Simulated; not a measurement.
CH6BNSi. Charge 0, multiplicity 1. The bonds changed during the relaxation, so this is another structure than the one it started from.

```xyz
10

B    -1.1775   -0.7456    0.1541
Si   -0.1116    1.0484    0.9846
C     1.2293   -0.0018    0.0944
N    -0.0266   -0.2314   -0.5811
H    -2.2506   -0.6215   -0.3512
H    -0.9405   -1.5279    1.0266
H    -0.1198    2.2134    0.0121
H     1.9855    0.4560   -0.5330
H     1.5748   -0.8832    0.6270
H    -0.1629    0.2935   -1.4333
```

(1) List the harmonic frequencies (cm⁻¹, unscaled) at PBE0-D4/def2-TZVP. (An estimate is asked.)

(2) Is this a minimum?

(3) Give the ideal-gas thermochemistry at 298.15 K and 1 bar (rigid rotor, harmonic oscillator; point group C1, symmetry number 1).

## Answers

(1) Computed: 228, 365, 499, 533, 605, 677, 701, 813, 846, 875, 922, 977, 1051, 1149, 1192, 1227, 1412, 1464, 2045, 2584, 2688, 3133, 3226, 3610.

(2) Yes, all 24 modes are real.

(3) Zero-point energy 196.3 kJ/mol; H(298) − E = 211.7 kJ/mol; entropy 290.9 J/(mol·K), of which translation 162.0, rotation 102.5, vibration 26.4; G(298) − E = 124.9 kJ/mol.

Wall-clock times of runs on this molecule (10 atoms): PBE0-D4/def2-TZVP relaxation, 31 s; PBE0-D4/def2-TZVP vibrational analysis, 2.7 min. They ran on 2 threads of Arm Neoverse V1. The hosts were shared, so the times are rough. The program was a development build.
